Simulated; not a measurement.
Geometry optimisation, DFT PBE-D3(BJ), scalar-relativistic, plane waves, PAW.

input.yaml

```yaml
crystal:
  lattice:
    - [11.1, 0.0, 0.0]
    - [-5.55, 9.612882, 0.0]
    - [0.0, 0.0, 13.9]
  atoms:
    - { symbol: Sn, position: [0.0, 0.0, 0.176259] }
    - { symbol: S, position: [0.2222222, 0.1111111, 0.2805755] }
    - { symbol: S, position: [0.1111111, 0.2222222, 0.0719424] }
    - { symbol: Sn, position: [0.0, 0.3333333, 0.176259] }
    - { symbol: S, position: [0.2222222, 0.4444444, 0.2805755] }
    - { symbol: S, position: [0.1111111, 0.5555556, 0.0719424] }
    - { symbol: Sn, position: [0.0, 0.6666667, 0.176259] }
    - { symbol: S, position: [0.2222222, 0.7777778, 0.2805755] }
    - { symbol: S, position: [0.1111111, 0.8888889, 0.0719424] }
    - { symbol: Sn, position: [0.3333333, 0.0, 0.176259] }
    - { symbol: S, position: [0.5555556, 0.1111111, 0.2805755] }
    - { symbol: S, position: [0.4444444, 0.2222222, 0.0719424] }
    - { symbol: Sn, position: [0.3333333, 0.3333333, 0.176259] }
    - { symbol: S, position: [0.5555556, 0.4444444, 0.2805755] }
    - { symbol: S, position: [0.4444444, 0.5555556, 0.0719424] }
    - { symbol: Sn, position: [0.3333333, 0.6666667, 0.176259] }
    - { symbol: S, position: [0.5555556, 0.7777778, 0.2805755] }
    - { symbol: S, position: [0.4444444, 0.8888889, 0.0719424] }
    - { symbol: Sn, position: [0.6666667, 0.0, 0.176259] }
    - { symbol: S, position: [0.8888889, 0.1111111, 0.2805755] }
    - { symbol: S, position: [0.7777778, 0.2222222, 0.0719424] }
    - { symbol: Sn, position: [0.6666667, 0.3333333, 0.176259] }
    - { symbol: S, position: [0.8888889, 0.4444444, 0.2805755] }
    - { symbol: S, position: [0.7777778, 0.5555556, 0.0719424] }
    - { symbol: Sn, position: [0.6666667, 0.6666667, 0.176259] }
    - { symbol: S, position: [0.8888889, 0.7777778, 0.2805755] }
    - { symbol: S, position: [0.7777778, 0.8888889, 0.0719424] }
    - { symbol: Sn, position: [0.9019577, 0.9543318, 0.405036] }
basis:
  ecutwfc: 420.0
kpoints:
  mp_grid: { grid: [1, 1, 1] }
hamiltonian:
  xc: pbe
  dispersion: d3bj
scf:
  occupations: { method: gaussian, width: 0.02 }
  lower_state_search: "off"
relax:
  f_tol: 0.03
  max_steps: 60
  adjacent_minimum: "off"
```

Command:

```bash
$ dft run input.yaml --threads 4 --pin off --max-ram 10240MiB --backend cpu --events-out ev --progress --plain --runs-dir out
```

Task: Where does it end, and by what steps?

Result: It converged. Limits of this set-up: coarse k mesh, slab without dipole correction, a typed lattice constant that wasn't relaxed here. After 12 steps the energy has fallen by 1.039 eV; Sn28 moved furthest, 1.14 Å. Joined: S17–Sn28 (3.75 → 2.60 Å).

```json
{"step": "0", "energy less start (eV)": "0.0000", "largest force component (eV/Å)": "1.483", "accepted": "yes"}
{"step": "1", "energy less start (eV)": "-0.4284", "largest force component (eV/Å)": "0.482", "accepted": "yes"}
{"step": "2", "energy less start (eV)": "-0.5261", "largest force component (eV/Å)": "0.256", "accepted": "yes"}
{"step": "3", "energy less start (eV)": "-0.6156", "largest force component (eV/Å)": "0.349", "accepted": "yes"}
{"step": "4", "energy less start (eV)": "-0.7251", "largest force component (eV/Å)": "0.457", "accepted": "yes"}
{"step": "5", "energy less start (eV)": "-0.8595", "largest force component (eV/Å)": "0.459", "accepted": "yes"}
{"step": "6", "energy less start (eV)": "-0.9745", "largest force component (eV/Å)": "0.148", "accepted": "yes"}
{"step": "7", "energy less start (eV)": "-1.0284", "largest force component (eV/Å)": "0.101", "accepted": "yes"}
{"step": "8", "energy less start (eV)": "-1.0318", "largest force component (eV/Å)": "0.085", "accepted": "yes"}
{"step": "9", "energy less start (eV)": "-1.0301", "largest force component (eV/Å)": "0.091", "accepted": "no"}
{"step": "10", "energy less start (eV)": "-1.0371", "largest force component (eV/Å)": "0.035", "accepted": "yes"}
{"step": "11", "energy less start (eV)": "-1.0374", "largest force component (eV/Å)": "0.031", "accepted": "yes"}
{"step": "12", "energy less start (eV)": "-1.0386", "largest force component (eV/Å)": "0.016", "accepted": "yes"}
```

```xyz
28
Lattice="11.1000 0.0000 0.0000 -5.5500 9.6129 0.0000 0.0000 0.0000 13.9000" Properties=species:S:1:pos:R:3
Sn 0.061 0.037 2.467
S 1.919 1.109 3.918
S 0.071 2.114 0.972
Sn -1.813 3.269 2.367
S -0.006 4.301 3.839
S -1.807 5.367 0.883
Sn -3.628 6.411 2.368
S -1.829 7.459 3.839
S -3.685 8.620 0.971
Sn 3.735 0.026 2.428
S 5.548 1.114 3.932
S 3.741 2.161 0.981
Sn 1.889 3.224 2.428
S 3.737 4.250 3.932
S 1.963 5.340 0.975
Sn 0.014 6.418 2.382
S 1.969 7.547 4.061
S 0.054 8.645 0.975
Sn 7.403 0.039 2.482
S 9.285 0.997 4.048
S 7.396 2.113 0.983
Sn 5.582 3.224 2.441
S 7.477 4.318 3.843
S 5.526 5.351 0.983
Sn 3.734 6.393 2.482
S 5.504 7.545 4.048
S 3.728 8.562 1.095
Sn 3.746 8.573 5.659
```

Whether the end is a true minimum wasn't checked by a vibrational analysis.

The run took 54 s on 4 threads of Intel(R) Xeon(R) Platinum 8488C (Sapphire Rapids), with other jobs on the host, peak memory 1.2 GiB.
